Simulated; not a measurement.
Ni(dadMe)Me2 (C6H14N2Ni), relaxed as a singlet with RKS PBE-D4/def2-SVP, starting from the GFN2-xTB geometry. Force threshold 0.03 eV/Å.

The restricted singlet is unstable towards broken spin symmetry in Hartree–Fock (as tested in another run); at PBE-D4/def2-SVP this wasn't settled.

Start:

```csv
atom,x (Å),y (Å),z (Å)
Ni1,0.244,-0.344,0.516
N2,0.405,1.504,-0.316
C3,0.951,2.729,0.187
C4,-0.312,1.550,-1.377
C5,-0.872,0.330,-1.890
N6,-0.796,-0.731,-1.178
C7,-1.298,-1.957,-1.716
H8,0.557,2.912,1.188
H9,0.714,3.585,-0.458
H10,2.034,2.630,0.277
H11,-0.500,2.484,-1.915
H12,-1.338,0.339,-2.879
H13,-1.706,-1.833,-2.728
H14,-0.490,-2.691,-1.739
H15,-2.075,-2.353,-1.059
C16,-0.373,-1.876,1.498
H17,-1.461,-1.854,1.325
H18,-0.216,-2.019,2.566
H19,0.049,-2.749,0.979
C20,1.413,-0.012,1.994
H21,2.300,0.351,1.444
H22,1.744,-0.801,2.669
H23,1.023,0.807,2.612
```

```tsv
step	energy (eV)	largest force component (eV/Å)	SCF passes
1	-50443.3399	1.608	40
2	-50443.6103	0.835	32
3	-50443.6588	0.241	28
4	-50443.6681	0.125	24
5	-50443.6683	0.188	25
6 (rejected)	-50443.6670	0.163	30
7	-50443.6729	0.063	25
8	-50443.6733	0.022	25
```

Force components are those of the run's own axes.

End:

Cartesian coordinates in Å:
```
Ni 0.183 -0.284 0.487
N 0.367 1.464 -0.348
C 0.957 2.651 0.235
C -0.278 1.581 -1.489
C -0.878 0.368 -1.974
N -0.810 -0.655 -1.151
C -1.319 -1.938 -1.589
H 0.522 2.827 1.240
H 0.805 3.556 -0.391
H 2.044 2.494 0.392
H -0.363 2.542 -2.031
H -1.350 0.299 -2.972
H -1.813 -1.885 -2.582
H -0.482 -2.666 -1.642
H -2.032 -2.340 -0.842
C -0.371 -1.884 1.393
H -1.470 -1.981 1.245
H -0.159 -1.937 2.479
H 0.128 -2.755 0.909
C 1.394 0.061 1.938
H 2.264 0.623 1.532
H 1.776 -0.838 2.461
H 0.888 0.697 2.700
```

By distances, no bond broke or formed. The bond that changes most is Ni1–N2, from 2.03 to 1.95 Å (atoms count from 1).

No frequencies were taken in this run, so the end may be a saddle point.

Run time 19 s (4 threads of Intel Xeon 6975P-C on a shared host).
